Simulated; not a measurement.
Nb I, configuration [Kr] 4d4 5s1. All-electron calculation, scalar-relativistic Kohn-Sham, PBE, spin-polarised, spherical densities, point nucleus; open shells are filled with parallel spins first (spin-orbit coupling, left out, can overturn this in heavy ions). Program: a radial shooting solver on a logarithmic mesh with Libxc functionals.

Normalised radial functions P(r) = r R(r), r in bohr:

| r | 4d up |
|---|---|
| 0.001221 | 0.0000 |
| 0.00141 | 0.0000 |
| 0.001628 | 0.0000 |
| 0.001895 | 0.0000 |
| 0.002189 | 0.0000 |
| 0.002528 | 0.0000 |
| 0.002919 | 0.0000 |
| 0.003399 | 0.0000 |
| 0.003925 | 0.0000 |
| 0.004533 | 0.0000 |
| 0.005235 | 0.0001 |
| 0.006094 | 0.0001 |
| 0.007038 | 0.0001 |
| 0.008128 | 0.0002 |
| 0.009387 | 0.0003 |
| 0.01093 | 0.0005 |
| 0.01262 | 0.0007 |
| 0.01458 | 0.0010 |
| 0.01683 | 0.0015 |
| 0.0196 | 0.0023 |
| 0.02263 | 0.0033 |
| 0.02614 | 0.0049 |
| 0.03019 | 0.0071 |
| 0.03486 | 0.0102 |
| 0.04058 | 0.0150 |
| 0.04687 | 0.0212 |
| 0.05413 | 0.0297 |
| 0.06251 | 0.0412 |
| 0.07277 | 0.0571 |
| 0.08405 | 0.0767 |
| 0.09706 | 0.1009 |
| 0.1121 | 0.1301 |
| 0.1305 | 0.1657 |
| 0.1507 | 0.2026 |
| 0.1741 | 0.2401 |
| 0.201 | 0.2743 |
| 0.234 | 0.3014 |
| 0.2703 | 0.3126 |
| 0.3121 | 0.3034 |
| 0.3605 | 0.2688 |
| 0.4196 | 0.2014 |
| 0.4846 | 0.1083 |
| 0.5597 | -0.0094 |
| 0.6464 | -0.1444 |
| 0.7465 | -0.2864 |
| 0.869 | -0.4307 |
| 1.004 | -0.5489 |
| 1.159 | -0.6371 |
| 1.339 | -0.6882 |
| 1.558 | -0.7005 |
| 1.8 | -0.6766 |
| 2.078 | -0.6257 |
| 2.4 | -0.5562 |
| 2.794 | -0.4712 |
| 3.227 | -0.3865 |
| 3.727 | -0.3031 |
| 4.304 | -0.2263 |
| 5.011 | -0.1570 |
| 5.787 | -0.1049 |
| 6.683 | -0.0659 |
| 7.718 | -0.0384 |
| 8.985 | -0.0197 |
| 10.38 | -0.0093 |
| 11.98 | -0.0039 |

4d up: eigenvalue -3.713 eV, 1 radial node at r = 0.554 bohr, <r> = 2.18 bohr, 90 % of the charge inside 3.62 bohr.

Cost: the calculation behind this took 0.2 s of wall time on one thread (processor not recorded).
